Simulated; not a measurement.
Species: the promethium ion Pm3+. Configuration: [Kr] 4d10 4f4 5s1.75 5p6 6s0.25 (fractional occupations, a model configuration).

Method: scalar-relativistic Kohn-Sham, LDA (Slater exchange, Perdew-Wang correlation), spin-polarised, spherical densities, finite nucleus; open shells are filled with parallel spins first (spin-orbit coupling, left out, can overturn this in heavy ions); Fermi nuclear charge, rms radius 4.962 fm; computed with a radial shooting solver on a logarithmic mesh with Libxc functionals.

Energy parts (hartree):
part                       energy
total                 -10011.1050
kinetic                10674.2014
electron-nucleus      -24279.9645
Hartree                 3815.2536
exchange-correlation    -220.5954

Orbitals (lengths in bohr, moments of r in powers of bohr):
orbital,occ.,eigenvalue (hartree),<r^4>
1s up,1,-1653.929,1.421e-06
1s down,1,-1653.928,1.421e-06
2s up,1,-269.9637,0.0002302
2s down,1,-269.9613,0.0002301
2p up,3,-241.3492,0.0001698
2p down,3,-241.3474,0.0001698
3s up,1,-59.83664,0.009138
3s down,1,-59.78579,0.009118
3p up,3,-50.84831,0.009541
3p down,3,-50.79790,0.009516
3d up,5,-38.48400,0.007746
3d down,5,-38.44427,0.007715
4s up,1,-12.89611,0.2283
4s down,1,-12.77387,0.2283
4p up,3,-9.93870,0.2986
4p down,3,-9.81674,0.2989
4d up,5,-5.75620,0.4808
4d down,5,-5.63532,0.4840
4f up,4,-1.27917,2.848
4f down,0,-1.16967,3.320
5s up,1,-2.63707,6.905
5s down,0.75,-2.56326,7.191
5p up,3,-1.88066,12.32
5p down,3,-1.82191,12.97
5d up,0,-0.94916,47.88
5d down,0,-0.91501,51.30
5f up,0,-0.36723,776.4
5f down,0,-0.35387,891.0
6s up,0.25,-0.83512,176.6
6s down,0,-0.81174,185.2
6p up,0,-0.64625,331.5
6p down,0,-0.62598,355.6
7s up,0,-0.39567,2124
7s down,0,-0.38853,2255

The highest occupied level is 6s up at -22.725 eV. The configuration is held as typed, so some empty levels lie below it. The density falls to 0.001 e/bohr^3 at r = 3.57 bohr. The spin density at the nucleus is 71.20 e/bohr^3 (1s 0.25, 2s -0.50, 3s -6.81, 4s 0.05, 5s 66.35, 6s 11.86). Summed over all electrons, <r^2> = 38.70 bohr^2, which gives a Langevin (diamagnetic) susceptibility term of -30.7 x 10^-6 cm^3/mol.

The calculation behind this took 0.25 s (wall time) on one thread (processor not recorded).
